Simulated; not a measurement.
Values are calculated unless marked as measured or tabulated.
Problem. Successive ionisation energies (eV) of one element, from differences of total energies of ions in their ground configurations, starting at charge 78: 11393.2, 11550.2, 25016, 25456, 25897, 26339, 26782, 27223, 30817, 31201, 123905, 125458. Level of theory: scalar-relativistic Kohn-Sham, PBEsol, spin-unpolarised, spherical densities, point nucleus (a radial shooting solver on a logarithmic mesh with Libxc functionals). Which element is it?

Solution. Thorium (Z = 90). The first species listed is Th78+ in [Ne] 3s2, the last Th89+ in 1s1.

Run times: 12 timed runs behind this needed 0.03 to 3.5 s of wall time each (median 0.05 s), on one thread (processor not recorded).
